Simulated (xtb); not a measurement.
C2H7S, charge +1, singlet, at a GFN2-xTB geometry; xtb 6.7.1 with GFN2-xTB.

Starting point, a job that works:

The xtb input:
```
$ xtb mol.xyz --gfn 2 --chrg 1 --uhf 0 --json

# file mol.xyz
10

C     -1.39687184     0.83554816    -0.41512115
C     -0.64617244    -0.47232902    -0.36364883
S      1.03921045    -0.29895051     0.37330792
H     -1.56034075     1.25061175     0.57694656
H     -0.88922469     1.57243792    -1.03357573
H     -2.37373727     0.65209273    -0.85884729
H     -1.15365990    -1.21533529     0.25229539
H     -0.48347414    -0.89395523    -1.35599440
H      1.41579051     0.79650901    -0.32877442
H      0.67554476     0.44153247     1.44764304
```

It converges to -10.62407 Eh.

Edit:
```diff
 # file mol.xyz
-10
+9
```

Q: Predict the outcome of the edited job.

A: The first line of the XYZ file counts one atom too few. The run ends without an error, but with the wrong result: -10.07355 Eh against -10.62407 Eh for the correct input (345.5 kcal/mol). Signs: gap 5.42 eV in place of 5.32 eV; gradient norm 0.029 Eh/bohr in place of 0.000 Eh/bohr.

Edit:
```diff
-$ xtb mol.xyz --gfn 2 --chrg 1 --uhf 0 --json
+$ xtb mol.xyz --gfn 2 --json
+# file .CHRG
+2
+
```

Q: What does the program do after this edit?

A: A .CHRG file left from another job sets the charge, as no --chrg was typed. The run ends without an error, but with the wrong result: -9.86945 Eh against -10.62407 Eh for the correct input (473.5 kcal/mol). Signs: gap 6.23 eV in place of 5.32 eV; gradient norm 0.059 Eh/bohr in place of 0.000 Eh/bohr.

Edit:
```diff
-$ xtb mol.xyz --gfn 2 --chrg 1 --uhf 0 --json
+$ xtb mol.xyz --gfn 2 --chrg 1 --uhf 0 --iterations 3 --json
```

Q: Predict the outcome of the edited job.

A: --iterations 3 is too few SCF cycles. The run doesn't converge: `-1- scf: Self consistent charge iterator did not converge`.

Edit:
```diff
 # file mol.xyz
-10
+9
-H      0.67554476     0.44153247     1.44764304
```

Q: What does the program do after this edit?

A: The line of atom 10 (H) was lost. The run ends without an error, but with the wrong result: -10.07355 Eh against -10.62407 Eh for the correct input (345.5 kcal/mol). Signs: gap 5.42 eV in place of 5.32 eV; gradient norm 0.029 Eh/bohr in place of 0.000 Eh/bohr.
